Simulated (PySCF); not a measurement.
Vertical excitation energies

Species: (Me)2Hf(OSiH2)2O, C2H10HfO3Si2 (singlet state).
Z-matrix (Å and degrees, PBE0-D3(BJ)/def2-SVP geometry), rows numbered from 1:
```
Hf
C   1  2.2246
C   1  2.2235  2  109.02
O   1  1.9546  2  111.84  3  -124.61
Si  4  1.6659  1  132.27  2  -117.83
O   5  1.6625  4  107.89  1    -0.84
Si  6  1.6628  5  139.79  4     0.80
O   7  1.6662  6  107.80  5    -0.83
H   2  1.1059  1  111.76  3   -70.52
H   2  1.1072  1  110.17  3    48.04
H   2  1.1044  1  113.89  3   168.08
H   3  1.1063  1  111.23  2   -69.50
H   3  1.1042  1  114.33  2   169.30
H   3  1.1070  1  110.33  2    48.75
H   5  1.4872  4  109.70  1   117.84
H   5  1.4869  4  109.74  1  -119.49
H   7  1.4867  6  109.03  5  -119.95
H   7  1.4871  6  109.05  5   118.15
```

Level of theory: TDDFT PBE0/def2-SVPD, vertical, gas phase, core orbitals frozen in the response, def2 core potentials past Kr (PySCF). Spin–orbit coupling is left out.

**Question.** List the vertical singlet excitations with oscillator strengths and describe the spectrum.

**Answer.** 

| state | E (eV) | E (hartree) | f | \|μ\| (D) | symmetry | main configurations (H = HOMO, L = LUMO) |
| --- | --- | --- | --- | --- | --- | --- |
| S1 | 5.23 | 0.1923 | 0.0019 | 0.31 | – | H→L (88%) |
| S2 | 5.45 | 0.2001 | 0.0024 | 0.34 | B | H→L+1 (98%) |
| S3 | 5.86 | 0.2154 | 0.0000 | 0.04 | – | H→L+2 (82%), H→L+3 (9%) |
| S4 | 6.02 | 0.2213 | 0.0037 | 0.40 | A | H-1→L+1 (49%), H-1→L (46%) |
| S5 | 6.03 | 0.2217 | 0.0051 | 0.47 | A | H-1→L+1 (49%), H-1→L (45%) |
| S6 | 6.35 | 0.2335 | 0.0000 | 0.02 | – | H→L+4 (91%) |
| S7 | 6.48 | 0.2383 | 0.038 | 1.24 | B | H→L+3 (76%) |
| S8 | 6.57 | 0.2416 | 0.0009 | 0.19 | – | H-1→L+2 (90%) |
| S9 | 6.80 | 0.2500 | 0.0005 | 0.14 | – | H→L+5 (70%), H-1→L+3 (22%) |
| S10 | 6.86 | 0.2519 | 0.0025 | 0.31 | B | H-2→L (91%) |

Triplets (Tamm–Dancoff): T1 4.89 eV, H→L (87%); T2 5.02 eV, H→L+1 (96%); T3 5.47 eV, H-1→L (85%); T4 5.55 eV, H-1→L+1 (83%), H→L+4 (13%).

The lowest singlet lies at 5.23 eV (237 nm, ultraviolet) and is very weak; its leading configuration is HOMO→LUMO (88%). The most intense listed level is S7 at 6.48 eV (191 nm, f = 0.038), 1.25 eV above S1. For S1 the Löwdin share of hafnium is 23% in HOMO and 54% in LUMO. The listed states span 1.62 eV, and the widest gap between neighbours is 0.41 eV (S2 to S3). Orbital energies (eV): HOMO-3 -9.06, HOMO-2 -8.51, HOMO-1 -8.12, HOMO -7.48, LUMO -0.57, LUMO+1 -0.39, LUMO+2 -0.22. No computed singlet lies in the visible range (380 to 750 nm); the lowest, at 237 nm, stands 1.97 eV above its violet end (3.26 eV). Symmetry labels in C2 follow from the direction of the transition dipole and are given only for states with f of 0.002 or more. Only the lowest 10 singlets were computed, as vertical energies without vibronic structure.

Run time: the TDDFT PBE0/def2-SVPD run behind this (18 atoms in its input) took 4.2 min on one thread of Intel Xeon at 2.5 GHz, with a peak memory of 1.4 GiB. The host was shared with other jobs, which can slow a run.
